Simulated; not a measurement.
Reaction (ligand exchange at a Ge–N bond): `B[N](C)[GeH3]` + HBr → `[GeH3][Br]` + `BNC`

Program: an electronic-structure code. Geometries: PBE0-D4/def2-TZVP. ΔE: electronic, gas phase. CCSD(T)/CBS is the MP2 limit (def2-TZVPP, def2-QZVPP) plus CCSD(T) − MP2 in def2-TZVPP, frozen cores. Functionals use def2-TZVPP. HSE06 is defined as in plane-wave codes. For Br, Ge outer-core shells are correlated without core-valence functions, which leaves a few kJ/mol of doubt a bond. Scalar relativity is left out up to krypton.

```
         level  ΔE (kJ/mol)  difference from CCSD(T)/CBS
    r2SCANh-D4        -88.8                        -10.4
       ωB97X-V        -84.9                         -6.5
        B2PLYP        -86.4                         -8.0
           PBE        -91.6                        -13.2
          BLYP        -92.8                        -14.4
          PBE0        -94.1                        -15.7
         HSE06        -94.3                        -15.9
  MP2/def2-SVP        -76.2                          2.2
MP2/def2-TZVPP        -74.8                          3.6
CCSD/CBS(def2)        -81.7                         -3.3
   CCSD(T)/CBS        -78.4                            0
```

Largest T1 diagnostic among the species: 0.013.

At CCSD(T), def2-SVP lies +3.6 kJ/mol from the extrapolated value and def2-TZVPP +3.9 kJ/mol. The D4 term adds +8.1 kJ/mol with B3LYP and +4.5 kJ/mol with PBE0; it sums over pairs of atoms, weighted by their polarisabilities, and B3LYP, whose exchange is more repulsive, gets the larger term.

B3LYP here is the variant with VWN-RPA as its local correlation; programs differ in this.

CCSD(T)/CBS has its own doubt, a few kJ/mol and more with outer-core shells, so smaller differences from it don't rank the levels.

Wall times of runs on species here (2 to 12 atoms): PBE0-D4/def2-TZVPP single point (4 runs), 0.5 to 4.4 s each on 2 to 4 threads; wB97X-V/def2-TZVPP single point (4 runs), 1.1 to 11 s each on 2 to 4 threads; PBE0-D4/def2-TZVP relaxation (4 runs), 2.5 to 9.5 s each on 2 to 4 threads, plus one NVIDIA H100 GPU for one of the runs; PBE0-D4/def2-TZVP vibrational analysis (4 runs), 3.5 to 63 s each on 2 to 4 threads, plus one NVIDIA H100 GPU for one of the runs. They ran on AMD EPYC 7R13 or Arm Neoverse V2. The hosts and some GPUs were shared, and the program was a development build.
